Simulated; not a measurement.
The aim was a calculation of Cl₂CrO₂, triplet, geometry from GFN2-xTB (such geometries of metal compounds can be far from the true shape) (the multiplicity is a formal guess) with BLYP/STO-3G.

Here is a job for the program.
Input:
```yaml
crystal:
  periodic: [false, false, false]
  atoms:
    - {symbol: Cr, position_ang: [0.62439214, -0.10751647, 0.20035128]}
    - {symbol: O, position_ang: [1.62636383, -0.63361943, -0.84736016]}
    - {symbol: O, position_ang: [0.95805984, 0.18859761, 1.67663485]}
    - {symbol: Cl, position_ang: [-0.73457986, 1.41277268, -0.65472730]}
    - {symbol: Cl, position_ang: [-1.36311429, -1.05156269, -0.01836848]}
basis:
  gaussian:
    orbitals: STO-3G
hamiltonian:
  xc: blyp
total_charge: 1
magnetization: {spin_polarized: true, initial_magnetization: 2}
```

It wrote (shortened):

```
Error: a molecule whose nuclei and cores have a total charge of 74 cannot have a net charge of 1 together with 2 unpaired electrons
```

### Question
Why isn't this the intended calculation, and what should change?

### Answer
The charge was typed as 1. The program stops before any SCF cycle: `Error: a molecule whose nuclei and cores have a total charge of 74 cannot have a net charge of 1 together with 2 unpaired electrons`. Mend: total_charge 0.
```diff
   xc: blyp
-total_charge: 1
 magnetization: {spin_polarized: true, initial_magnetization: 2}
```
The mended run converges to -2092.30629 Eh.
